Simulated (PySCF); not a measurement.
Computed XPS line lists of a few unrelated compounds.

Level of theory: delta-SCF UKS SCAN, pcX-2 on the ionised atom, pcseg-1 elsewhere, spin-free X2C in PySCF. Geometries: GFN2-xTB; isolated species, one conformer each.

Line lists (1s up to Mg, 2p3/2 beyond; areas count atoms within a level, one atom standing for each set equivalent by bonding):
1. C 1s: 294.07 (area 1), 296.25 (area 1) eV; F 1s: 693.38 (area 1), 693.73 (area 2) eV
2. C 1s: 293.19 (area 1), 295.09 (area 1), 300.39 (area 1) eV; N 1s: 406.11 eV; O 1s: 541.25 eV; F 1s: 694.57 eV
3. C 1s: 290.64 eV; P 2p3/2: 136.41 (area 1), 137.22 (area 1) eV

Structures:
A. `C(#P)P` (CH2P2)
B. `N#CCOC(F)(F)F` (C3H2F3NO)
C. `FCC(F)F` (C2H3F3)

Q: Match each list to its structure.

A: 
- 1 = C: no other candidate has this set of levels. C 1s: 294.07 sp3 C–F carbon, 296.25 CHF2 carbon; F 1s: 693.38 alkyl fluorine, 693.73 fluorine of a CF2 group (×2).
- 2 = B: no other candidate has this set of levels. C 1s: 293.19 nitrile carbon, 295.09 sp3 carbon bound to oxygen, 300.39 CF3 carbon; N 1s: 406.11 nitrile nitrogen; O 1s: 541.25 ether oxygen; F 1s: 694.57 fluorine of a CF3 group (×3).
- 3 = A: no other candidate has this set of levels. C 1s: 290.64 triply bonded carbon; P 2p3/2: 136.41 phosphorus bonded to C, 137.22 phosphine phosphorus.

The 2p values aren't plain energy differences: one relaxed spin-free 2p hole is combined with a matrix within the shell (ground-state 2p orbital-energy differences and spin–orbit coupling). 2p3/2, the mean of its two sublevels, lies a third of the splitting below the shell's mean and 2p1/2 two thirds above it; the statistical areas are 2:1. 1 of these hole states is spin-contaminated (⟨S²⟩ 0.97, against 0.75; counted from 0.85) and less certain.

Run times: 3 timed runs behind this (inputs of 5 to 10 atoms) needed 14 to 52 s of wall time each, on one thread (processor not recorded).
